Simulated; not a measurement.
Results of a calculation; reference values are marked as such.
Cm XIV, configuration [Hg] 5f1 6p2.

Level of theory: scalar-relativistic Kohn-Sham, PBEsol, spin-polarised, spherical densities, finite nucleus; open shells are filled with parallel spins first (spin-orbit coupling, left out, can overturn this in heavy ions); Fermi nuclear charge, rms radius 5.8153 fm (a radial shooting solver on a logarithmic mesh with Libxc functionals).

Energy parts (eV):
total: -847544.53
kinetic: 1014333.26
electron-nucleus: -2142228.07
Hartree: 293776.51
exchange-correlation: -13426.21

Orbitals (lengths in bohr, moments of r in powers of bohr; r(max) is where P^2 peaks):
| orbital | occ. | eigenvalue (eV) | r(max) | <r^4> | <1/r> | <r> |
|---|---|---|---|---|---|---|
| 1s up | 1 | -128893.1 | 0.007513 | 1.559e-07 | 132.5 | 0.01281 |
| 1s down | 1 | -128892.9 | 0.007513 | 1.559e-07 | 132.5 | 0.01281 |
| 2s up | 1 | -24694.57 | 0.04521 | 0.00002089 | 31.28 | 0.05373 |
| 2s down | 1 | -24694.48 | 0.04521 | 0.00002089 | 31.28 | 0.05373 |
| 2p up | 3 | -20255.23 | 0.03910 | 0.00001986 | 25.51 | 0.05066 |
| 2p down | 3 | -20255.09 | 0.03910 | 0.00001986 | 25.51 | 0.05066 |
| 3s up | 1 | -6497.657 | 0.1283 | 0.0007346 | 11.49 | 0.1387 |
| 3s down | 1 | -6497.361 | 0.1283 | 0.0007345 | 11.49 | 0.1387 |
| 3p up | 3 | -5277.260 | 0.1321 | 0.0009045 | 9.878 | 0.1439 |
| 3p down | 3 | -5276.946 | 0.1321 | 0.0009045 | 9.878 | 0.1439 |
| 3d up | 5 | -4283.543 | 0.1082 | 0.0007023 | 9.117 | 0.1312 |
| 3d down | 5 | -4283.276 | 0.1082 | 0.0007022 | 9.117 | 0.1312 |
| 4s up | 1 | -1868.957 | 0.2849 | 0.01448 | 5.033 | 0.2988 |
| 4s down | 1 | -1868.671 | 0.2849 | 0.01447 | 5.033 | 0.2988 |
| 4p up | 3 | -1470.362 | 0.3064 | 0.02050 | 4.380 | 0.3235 |
| 4p down | 3 | -1470.081 | 0.3064 | 0.02049 | 4.380 | 0.3235 |
| 4d up | 5 | -1092.395 | 0.3090 | 0.02533 | 3.957 | 0.3347 |
| 4d down | 5 | -1092.087 | 0.3090 | 0.02531 | 3.957 | 0.3346 |
| 4f up | 7 | -701.0951 | 0.2657 | 0.02689 | 3.622 | 0.3265 |
| 4f down | 7 | -700.7212 | 0.2657 | 0.02685 | 3.622 | 0.3264 |
| 5s up | 1 | -598.7272 | 0.5832 | 0.2367 | 2.325 | 0.6083 |
| 5s down | 1 | -597.7244 | 0.5831 | 0.2359 | 2.326 | 0.6079 |
| 5p up | 3 | -470.4009 | 0.6480 | 0.3791 | 2.009 | 0.6814 |
| 5p down | 3 | -469.2149 | 0.6478 | 0.3763 | 2.011 | 0.6804 |
| 5d up | 5 | -340.0839 | 0.7198 | 0.6569 | 1.718 | 0.7731 |
| 5d down | 5 | -338.5599 | 0.7191 | 0.6466 | 1.724 | 0.7706 |
| 5f up | 1 | -214.1266 | 0.8399 | 1.576 | 1.359 | 0.9427 |
| 5f down | 0 | -211.8562 | 0.8354 | 1.533 | 1.370 | 0.9356 |
| 6s up | 1 | -251.5780 | 1.150 | 3.201 | 1.144 | 1.181 |
| 6s down | 1 | -248.1056 | 1.145 | 3.184 | 1.150 | 1.178 |
| 6p up | 2 | -209.1711 | 1.302 | 5.210 | 0.9985 | 1.333 |
| 6p down | 0 | -205.4720 | 1.298 | 5.260 | 0.9983 | 1.334 |

The highest occupied level is 6p up at -209.17 eV. The configuration is held as typed, so some empty levels lie below it. The electron density at the nucleus is 9.639e+06 e/bohr^3 (large components only). Summed over all electrons, <r^2> = 23.04 bohr^2, which gives a Langevin (diamagnetic) susceptibility term of -18.2 x 10^-6 cm^3/mol.

Timing: the run behind this took 0.32 s (wall time) on one thread (processor not recorded).
